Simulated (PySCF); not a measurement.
Method: PBE-D3(BJ)/def2-TZVP // PBE-D3(BJ)/def2-SVP in PySCF 2.14.0. Gas-phase values, no solvent. 

Reference species: [Ti(F)3(Cl)] (neutral, multiplicity 1).

The charge on the central atom (meta-Löwdin) is 1.42 e and the dipole moment is 0.12 D.

Changed species: [Ti(F)3(CH3)] (Y = CH3; the reference has Y = Cl).

Problem. Give the shifts of the charge on the central atom (meta-Löwdin) and dipole moment.

Solution. the charge on the central atom (meta-Löwdin) goes up by 0.02 e, to 1.44 e; the dipole moment increases by 1.27 D, to 1.39 D.
